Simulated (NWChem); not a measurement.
```
            SMILES    formula  geometry optimised at
-  ---------------  ---------  ---------------------
A  [SiH3][Be][SeH]   BeSiH4Se          PBE0/def2-SVP
B    F[Si](Br)(O)O  SiH2O2BrF    PBE-D3(BJ)/def2-SVP
C    O[Si@H]1OC=C1   C2H4O2Si          PBE0/def2-SVP
D       F[SiH](F)C    CH4F2Si          PBE0/def2-SVP
```

Problem. Rank by dipole moment, lowest first, as NWChem gives it at PBE0/pcseg-1. Flexible species stand in one conformer each, which need not be the lowest.

Solution. A (0.68 D), C (1.90 D), B (2.17 D), D (2.52 D)
